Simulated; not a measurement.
Consider the formal exchange of groups at the Si–Si bond: `[SiH3][SiH2]I` + `CBO` → `CB(O)[SiH2]I` + SiH₄.

Computed with an electronic-structure code on PBE0-D4/def2-TZVP structures; ΔE is electronic, products minus reactants. CBS: MP2 limit from def2 TZ/QZ plus the TZ coupled-cluster correction, frozen cores. This one scheme is used for every species. DFT in def2-TZVPP. B3LYP here is the variant with VWN-RPA as its local correlation; programs differ in this. Elements past krypton have def2 core potentials. For I outer-core shells are correlated without core-valence functions, which leaves a few kJ/mol of doubt a bond. Each species was taken in one conformer, which may not be the lowest.

| level | ΔE (kcal/mol) |
| --- | --- |
| r2SCAN-D4 | 5.0 |
| B3LYP-D4 | 4.6 |
| ωB97M-V | 4.6 |
| r2SCAN | 5.3 |
| B3LYP | 5.4 |
| CCSD/def2-TZVPP | 4.9 |
| MP2/CBS(def2) | 5.1 |
| CCSD/CBS(def2) | 5.4 |

**Question.** What does CCSD(T)/CBS give? (Estimate.)

**Answer.** Computed: +5.1 kcal/mol. The listed levels differ from it by -0.1, -0.5, -0.5, 0.2, 0.3, -0.2, 0.0, 0.3 kcal/mol.

Largest T1 diagnostic among the species: 0.012.

The D4 term adds −0.8 kcal/mol with B3LYP and −0.5 kcal/mol with PBE0; it sums over pairs of atoms, weighted by their polarisabilities, and B3LYP, whose exchange is more repulsive, gets the larger term. In def2-TZVPP, CCSD(T) changes the Hartree–Fock value by −1.3 kcal/mol (the triples alone add −0.3 kcal/mol) and MP2 changes it by −1.3 kcal/mol.

CCSD(T)/CBS has its own doubt, a few kJ/mol and more with outer-core shells, so smaller differences from it don't rank the levels.

Wall-clock times of runs on species here (5 to 11 atoms): PBE0-D4/def2-TZVPP single point (4 runs), 0.45 to 4.2 s each; B3LYP-D4/def2-TZVPP single point (4 runs), 0.65 to 6.5 s each; PBE0-D4/def2-TZVP relaxation (4 runs), 2 to 38 s each; CCSD(T)/def2-TZVPP single point (4 runs), 1 s to 2.2 min each. They ran on 2 to 4 threads of Arm Neoverse V1 or Intel Xeon Platinum 8559C (where recorded). Some hosts were shared with other jobs. The program was a development build.
